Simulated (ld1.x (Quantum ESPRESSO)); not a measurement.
## Ca (Z = 20): TM pseudisation with PBE, scalar-relativistic reference atom.

ld1.x (Quantum ESPRESSO) 7.5 was run on this input:

```
&input
   title='Ca', zed=20., rel=1, dft='PBE', iswitch=3,
   config='[Ar] 3d0.5 4s1.5 4p0',
   nld=3, rlderiv=3.80, eminld=-2.0, emaxld=5.0, deld=0.02
 /
 &inputp
   pseudotype=2, tm=.true., lloc=0,
   nlcc=.true., new_core_ps=.true.,
   file_pseudopw='Ca.UPF', file_wfcaegen='ae.wfc', file_wfcncgen='nc.wfc', file_beta='beta', file_chi='chi'
 /
3
4P  2  1   0.00   0.00  3.50  3.50  0.0
3D  3  2   0.50   0.00  2.75  2.75  0.0
4S  1  0   1.50   0.00  2.70  2.70  0.0
 &test
   configts(1)='3d0.5 4s1.5 4p0'
 /
```

Command:

```bash
ld1.x < Ca.in > Ca.out
```

Resulting log (shortened: banner, matrices, multipoles, cross overlaps and the repeated all-electron block are left out):

```
Program LD1 v.7.5
     --------------------------- All-electron run ----------------------------

     Ca
     scalar relativistic calculation

     atomic number is 20.00
     dft =PBE   lsd =0 sic =0 latt =0  beta=0.20 tr2=1.0E-14
     Exchange-correlation= PBE
                           (   1   4   3   4   0   0   0)
     mesh =1169 r(mesh) =  99.90979 a.u. xmin = -7.00 dx = 0.01250
     1 Ry =  13.60569312 eV, c = 137.03599908

     n l     nl                  e(Ry)          e(Ha)          e(eV)
     1 0     1S 1( 2.00)      -290.1741      -145.0870     -3948.0194
     2 0     2S 1( 2.00)       -30.3312       -15.1656      -412.6771
     2 1     2P 1( 6.00)       -24.4804       -12.2402      -333.0731
     3 0     3S 1( 2.00)        -3.3514        -1.6757       -45.5977
     3 1     3P 1( 6.00)        -1.9556        -0.9778       -26.6068
     3 2     3D 1( 0.50)        -0.0812        -0.0406        -1.1053
     4 0     4S 1( 1.50)        -0.2527        -0.1263        -3.4377
     4 1     4P 1( 0.00)        -0.0918        -0.0459        -1.2484

     final scf error:  4.2E-15 reached in  24 iterations

     Etot =   -1360.574926 Ry,    -680.287463 Ha,  -18511.564910 eV

     Ekin =    1369.808860 Ry,     684.904430 Ha,   18637.198985 eV
     Encl =   -3233.335586 Ry,   -1616.667793 Ha,  -43991.771751 eV
     Eh   =     575.023440 Ry,     287.511720 Ha,    7823.592457 eV
     Exc  =     -72.071639 Ry,     -36.035819 Ha,    -980.584600 eV

     normalization and overlap integrals

     s(1S/1S) =  1.000000  <r> =   0.0768  <r2> =    0.0079  r(max) =   0.0500
     s(2S/2S) =  1.000000  <r> =   0.3643  <r2> =    0.1572  r(max) =   0.2987
     s(2P/2P) =  1.000000  <r> =   0.3277  <r2> =    0.1329  r(max) =   0.2477
     s(3S/3S) =  1.000000  <r> =   1.1608  <r2> =    1.5566  r(max) =   0.9918
     s(3P/3P) =  1.000000  <r> =   1.2810  <r2> =    1.9406  r(max) =   1.0558
     s(3D/3D) =  1.000000  <r> =   2.8655  <r2> =   12.0837  r(max) =   1.3222
     s(4S/4S) =  1.000000  <r> =   4.1660  <r2> =   19.9807  r(max) =   3.5053
     s(4P/4P) =  1.000000  <r> =   5.7308  <r2> =   38.3945  r(max) =   4.6148

     ------------------------ End of All-electron run ------------------------

     --------------------- Generating NC pseudopotential ---------------------

      Generating local pot.: lloc=0, matching radius rcloc =   2.7000

      Computing core charge for nlcc:

       r > 2.35 : true rho core
      Core charge pseudized with two Bessel functions
      Integrated core pseudo-charge :   5.25

      Wfc   4P  rcut= 3.505  Using Troullier-Martins method

      Wfc   3D  rcut= 2.730  Using Troullier-Martins method

     ------------------- End of pseudopotential generation -------------------

     Computing logarithmic derivative in   3.80204
     Computing logarithmic derivative in   3.80204
     Computing the partial wave expansion
       no projector for channel:   0
     R is outside the sphere for l=    1 j= 0.00
     R is outside the sphere for l=    2 j= 0.00

     ---------------------- Testing the pseudopotential ----------------------

     Ca
     scalar relativistic calculation

     atomic number is 20.00   valence charge is  2.00
     dft =PBE   lsd =0 sic =0 latt =0  beta=0.20 tr2=1.0E-14
     mesh =1169 r(mesh) =  99.90979 xmin = -7.00 dx = 0.01250

     n l     nl             e AE (Ry)        e PS (Ry)    De AE-PS (Ry)
     3 2     3D   1( 0.50)       -0.08124       -0.08124        0.00000
     1 0     4S   1( 1.50)       -0.25267       -0.25267       -0.00000
     2 1     4P   1( 0.00)       -0.09176       -0.09176       -0.00000

     eps = 1.1E-15  iter = 12

     Etot =   -1360.574926 Ry,    -680.287463 Ha,  -18511.564910 eV
     Etotps =    -6.097037 Ry,      -3.048518 Ha,     -82.954414 eV

     Ekin =       1.438785 Ry,       0.719393 Ha,      19.575670 eV
     Encl =      -1.600375 Ry,      -0.800188 Ha,     -21.774217 eV
     Ehrt =       0.937427 Ry,       0.468714 Ha,      12.754347 eV
     Ecxc =      -5.628098 Ry,      -2.814049 Ha,     -76.574176 eV
     (Ecc =      -4.835109 Ry,      -2.417555 Ha,     -65.785015 eV)
     Epseu=      -1.244776 Ry,      -0.622388 Ha,     -16.936037 eV

     ---------------------- End of pseudopotential test ----------------------
```

Generation and configuration tests took about 1.5 s on one core of a shared server CPU.

Transferability test of the new file with ld1.x, input:

```
&input
   title='Ca', zed=20., rel=1, dft='PBE', iswitch=2,
   config='[Ar] 3d0.5 4s1.5 4p0'
 /
 &test
   file_pseudo='Ca.UPF', nconf=8,
   configts(1)='3d0.5 4s1.5 4p0',
   configts(2)='3d0 4s2 4p0',
   configts(3)='3d0 4s1 4p0',
   configts(4)='3d0 4s1.5 4p0',
   configts(5)='3d1 4s0 4p0',
   configts(6)='3d0 4s1 4p1',
   configts(7)='3d0 4s0 4p1',
   configts(8)='3d1 4s1 4p0'
 /
```

```bash
ld1.x < Ca.test.in > Ca.test.out
```

Pseudopotential blocks of its output, shortened (energy terms left out):

```
     ---------------------- Testing the pseudopotential ----------------------

     n l     nl             e AE (Ry)        e PS (Ry)    De AE-PS (Ry)
     3 2     3D   1( 0.50)       -0.08124       -0.08124        0.00000
     1 0     4S   1( 1.50)       -0.25267       -0.25267       -0.00000
     2 1     4P   1( 0.00)       -0.09176       -0.09176       -0.00000

     eps = 9.7E-16  iter = 12

     Etot =   -1360.574926 Ry,    -680.287463 Ha,  -18511.564910 eV
     Etotps =    -6.097037 Ry,      -3.048518 Ha,     -82.954414 eV

     ---------------------- End of pseudopotential test ----------------------

          ---------------------- Testing the pseudopotential ----------------------

     n l     nl             e AE (Ry)        e PS (Ry)    De AE-PS (Ry)
     3 2     3D   1( 0.00)       -0.14307       -0.14899        0.00592  !
     1 0     4S   1( 2.00)       -0.27681       -0.27671       -0.00011
     2 1     4P   1( 0.00)       -0.10309       -0.10185       -0.00123

     eps = 9.0E-15  iter = 14

     Etot =   -1360.652303 Ry,    -680.326152 Ha,  -18512.617684 eV
     Etotps =    -6.173030 Ry,      -3.086515 Ha,     -83.988347 eV
     dEtot_ae =      -0.077378 Ry
     dEtot_ps =      -0.075993 Ry,   Delta E=      -0.001385 Ry

     ---------------------- End of pseudopotential test ----------------------

          ---------------------- Testing the pseudopotential ----------------------

     n l     nl             e AE (Ry)        e PS (Ry)    De AE-PS (Ry)
     3 2     3D   1( 0.00)       -0.61281       -0.61969        0.00688  !
     1 0     4S   1( 1.00)       -0.65894       -0.66015        0.00120
     2 1     4P   1( 0.00)       -0.43600       -0.43462       -0.00138

     eps = 8.3E-15  iter =  8

     Etot =   -1360.188587 Ry,    -680.094293 Ha,  -18506.308498 eV
     Etotps =    -5.709023 Ry,      -2.854512 Ha,     -77.675221 eV
     dEtot_ae =       0.386339 Ry
     dEtot_ps =       0.388014 Ry,   Delta E=      -0.001674 Ry

     ---------------------- End of pseudopotential test ----------------------

          ---------------------- Testing the pseudopotential ----------------------

     n l     nl             e AE (Ry)        e PS (Ry)    De AE-PS (Ry)
     3 2     3D   1( 0.00)       -0.36541       -0.37147        0.00606  !
     1 0     4S   1( 1.50)       -0.46168       -0.46182        0.00014
     2 1     4P   1( 0.00)       -0.26285       -0.26127       -0.00158

     eps = 6.2E-15  iter =  9

     Etot =   -1360.468290 Ry,    -680.234145 Ha,  -18510.114061 eV
     Etotps =    -5.989020 Ry,      -2.994510 Ha,     -81.484769 eV
     dEtot_ae =       0.106635 Ry
     dEtot_ps =       0.108017 Ry,   Delta E=      -0.001381 Ry

     ---------------------- End of pseudopotential test ----------------------

          ---------------------- Testing the pseudopotential ----------------------

     n l     nl             e AE (Ry)        e PS (Ry)    De AE-PS (Ry)
     3 2     3D   1( 1.00)       -0.41801       -0.41182       -0.00618  !
     1 0     4S   1( 0.00)       -0.56393       -0.56476        0.00083
     2 1     4P   1( 0.00)       -0.36433       -0.36660        0.00227

     eps = 9.6E-15  iter =  6

     Etot =   -1360.087209 Ry,    -680.043605 Ha,  -18504.929187 eV
     Etotps =    -5.606990 Ry,      -2.803495 Ha,     -76.286987 eV
     dEtot_ae =       0.487717 Ry
     dEtot_ps =       0.490047 Ry,   Delta E=      -0.002330 Ry

     ---------------------- End of pseudopotential test ----------------------

          ---------------------- Testing the pseudopotential ----------------------

     n l     nl             e AE (Ry)        e PS (Ry)    De AE-PS (Ry)
     3 2     3D   1( 0.00)       -0.22273       -0.23349        0.01076  !
     1 0     4S   1( 1.00)       -0.32482       -0.32599        0.00118
     2 1     4P   1( 1.00)       -0.14269       -0.14172       -0.00098

     eps = 4.1E-16  iter = 10

     Etot =   -1360.474315 Ry,    -680.237158 Ha,  -18510.196032 eV
     Etotps =    -5.993427 Ry,      -2.996714 Ha,     -81.544734 eV
     dEtot_ae =       0.100611 Ry
     dEtot_ps =       0.103610 Ry,   Delta E=      -0.002999 Ry

     ---------------------- End of pseudopotential test ----------------------

          ---------------------- Testing the pseudopotential ----------------------

     n l     nl             e AE (Ry)        e PS (Ry)    De AE-PS (Ry)
     3 2     3D   1( 0.00)       -0.68845       -0.70391        0.01546  !
     1 0     4S   1( 0.00)       -0.70508       -0.70903        0.00395
     2 1     4P   1( 1.00)       -0.48015       -0.47961       -0.00054

     eps = 4.8E-15  iter = 11

     Etot =   -1359.964547 Ry,    -679.982274 Ha,  -18503.260289 eV
     Etotps =    -5.481470 Ry,      -2.740735 Ha,     -74.579199 eV
     dEtot_ae =       0.610378 Ry
     dEtot_ps =       0.615567 Ry,   Delta E=      -0.005189 Ry

     ---------------------- End of pseudopotential test ----------------------

          ---------------------- Testing the pseudopotential ----------------------

     n l     nl             e AE (Ry)        e PS (Ry)    De AE-PS (Ry)
     3 2     3D   1( 1.00)       -0.05606       -0.05475       -0.00131
     1 0     4S   1( 1.00)       -0.24372       -0.24542        0.00171
     2 1     4P   1( 0.00)       -0.09061       -0.09245        0.00184

     eps = 2.1E-15  iter = 11

     Etot =   -1360.484559 Ry,    -680.242280 Ha,  -18510.335414 eV
     Etotps =    -6.005768 Ry,      -3.002884 Ha,     -81.712642 eV
     dEtot_ae =       0.090366 Ry
     dEtot_ps =       0.091269 Ry,   Delta E=      -0.000902 Ry

     ---------------------- End of pseudopotential test ----------------------
```
